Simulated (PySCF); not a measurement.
## Ra(NO2)2 at several levels of theory

Computed with PySCF 2.14.0 (density fitting, no spin-orbit coupling) at the geometry relaxed with B3LYP:

```xyz
7
Ra(NO2)2 (singlet)
Ra    0.0000    0.0000    0.0000
O     0.7515    0.7515    2.5306
O    -0.7515   -0.7515    2.5306
N     0.0000    0.0000    3.2095
O     0.7515   -0.7515   -2.5306
O    -0.7515    0.7515   -2.5306
N     0.0000    0.0000   -3.2095
```

```
level                                           basis    state  HOMO (eV)  gap (eV)  charge on Ra1 (e)  dipole about the centre of mass (D)  largest force component (eV/Å)
B3LYP    Ra CRENBL with ECP78, O def2-SVP, N def2-SVP  singlet      -6.05      3.90               1.21                                 0.00                            0.01
wB97X                                        the same  singlet      -8.74      8.63               1.28                                 0.00                            0.65
B3LYP  Ra CRENBL with ECP78, O def2-TZVP, N def2-TZVP  singlet      -6.30      4.13               1.49                                 0.00                            0.12
B3LYP      Ra cc-pVDZ-X2C, O x2c-SVPall, N x2c-SVPall  singlet      -6.09      3.79               1.13                                 0.00                            0.10
```

Charges are Mulliken's, which hang on the basis. The relaxation used the grid (50, 194), these runs (75, 302) or, all-electron (x2c bases, spin-free X2C Hamiltonian), (99, 590).

(1) A further run in the first row's basis gives HOMO (eV) -4.81, gap (eV) 2.53, charge on Ra1 (e) 1.17, dipole about the centre of mass (D) 0.00, largest force component (eV/Å) 0.86. Which level was it?
A. TPSS
B. r2SCAN
C. revPBE

A frequency check found unstable modes (2, the lowest at -28 cm⁻¹), so the relaxed geometry is a saddle point, or these are noise.

Results:

(1) A. The others give HOMO -5.00 eV (r2SCAN); -4.63 eV (revPBE).

Run times: 7 timed runs behind this (inputs of 7 atoms) took 9.7 to 65 s of wall time each (median 14 s), on 2 threads of Arm Neoverse N1. The hosts were shared, so the times are rough.
